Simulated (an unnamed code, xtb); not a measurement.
**Relative energy of two isomers of C5H5BrF2**

Structure X is `C=C/C(=C\Br)C(F)F`, a singlet and structure Y is `FC(F)[C@@H]1C=C(Br)C1`, a singlet. Both are isolated molecules in the gas phase, relaxed with PBE-D3(BJ)/def2-SVP, each in the lowest conformer that the search found.

**Question.** Estimate which is lower in electronic energy at CCSD(T)/def2-SVP + ΔMP2/def2-TZVPP, and by roughly how much.

**Answer.** The CCSD(T)/def2-SVP + ΔMP2/def2-TZVPP calculation puts structure X lower, by 0.194 eV.

The same difference at several levels:

| level | geometry | E(Y) − E(X) (eV) | departure from the last row (eV) | job, with rough time for the two |
| --- | --- | --- | --- | --- |
| GFN2-xTB | GFN2-xTB | −0.235 | −0.428 | optimisation |
| HF/STO-3G | GFN2-xTB | −0.751 | −0.945 | single point, 0.44 s |
| r2SCAN-D4/def2-SVP | GFN2-xTB | +0.159 | −0.035 | single point, 3.7 s |
| PBE-D3(BJ)/def2-SVP | PBE-D3(BJ)/def2-SVP | +0.115 | −0.079 | optimisation, 21 s |
| HF/def2-SVP | PBE-D3(BJ)/def2-SVP | +0.220 | +0.026 | part of the CCSD(T) run |
| MP2/def2-SVP | PBE-D3(BJ)/def2-SVP | +0.068 | −0.126 | part of the CCSD(T) run |
| CCSD(T)/def2-SVP | PBE-D3(BJ)/def2-SVP | +0.189 | −0.005 | single point |
| CCSD(T)/def2-SVP + ΔMP2/def2-TZVPP | PBE-D3(BJ)/def2-SVP | +0.194 |  | single point, 2.1 min |

As drawn, Y has 2 C–C in place of 1 C=C. Structure X has no ring, Y a 4-membered ring.

GFN2-xTB, HF/STO-3G put the two in the other order. The largest departure from CCSD(T)/def2-SVP + ΔMP2/def2-TZVPP is that of HF/STO-3G, 0.945 eV. The last row adds to CCSD(T) the change of the MP2 difference between the two basis sets, here +0.005 eV.

With thermal terms from frequencies at re-optimised GFN2-xTB minima (ideal gas, soft modes damped towards free rotors, one conformer each, 298.15 K, 1 atm): the zero-point term adds +0.050 eV; ΔH is +0.223 and ΔG +0.266 eV.

The correlated steps freeze 16 core orbitals; the filled d shell of Br is correlated, in a basis made for valence electrons. Mirror images aren't counted in ΔG. Codes used: unnamed code, xtb 6.7.1; the last row on 4 threads of Arm Neoverse V2 on a shared host.

Wall-clock times with 13 atoms in the input: unnamed code (10 runs), 0.22 to 52 s each. They ran on 4 threads of Arm Neoverse V2. The times give a sense of scale, and aren't a controlled comparison. The machines were shared, and the unnamed code was a development build.
